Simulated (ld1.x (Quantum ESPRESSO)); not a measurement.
Transferability test, ultrasoft potential for rubidium

rubidium, ultrasoft, made with ld1.x (Quantum ESPRESSO) 7.5 (PW91, scalar-relativistic). Core [Ar] 3d10, reference 4s2 4p6 5s1 5p0. Waves: 4s (bound): rcut 1.90, rcutus 2.35 bohr; 5s (bound): rcut 1.90, rcutus 2.35 bohr; 4p (bound): rcut 2.35, rcutus 2.55 bohr; 5p (bound, empty): rcut 2.35, rcutus 2.55 bohr; 4d channel at 0.15 Ry: rcut 1.55, rcutus 2.05 bohr; 4d channel at 1.75 Ry: rcut 1.55, rcutus 2.05 bohr. Local part: all-electron potential smoothed inside 2.25 bohr (lloc = -1). Core correction: Bessel-smoothed model core inside 1.50 bohr. Augmentation charge: PSQ, inside the norm-conserving radii.

Energies are relative to the spin-unpolarised reference configuration 4s2 4p6 5s1 5p0; without spin polarisation the order of configurations can differ from experiment. Not all tests gave a result: test run stopped at test 5 of 5 (negative rho), 1 before it not solved. Left out of the table: 4s1 4p6 5s1 5p0 (solver errors, printed error -485 eV).

Its overlap operator is not positive definite in a basis up to 400 Ry (lowest eigenvalue p -4.52), so the file is unfit for use: the generalised eigenproblem breaks down once the basis is large enough, and its test numbers describe a broken file.

```tsv
valence configuration	charge	ΔE all-electron (eV)	error AE − PS (meV)
4s2 4p6 5s0 5p0	+1	4.185	-0.8
4s2 4p6 5s0.5 5p0	+0.5	1.576	-0.1
4s2 4p6 5s0 5p1	0	1.511	-0.3
```

ld1.x printed “convergence not achieved” for 2 of the counted tests; their residual had stalled under 1e-8, short of the target of 1e-14.

The ghost test of this file was not conclusive.

The run behind this took 3.4 s (wall time) on one thread (processor not recorded).
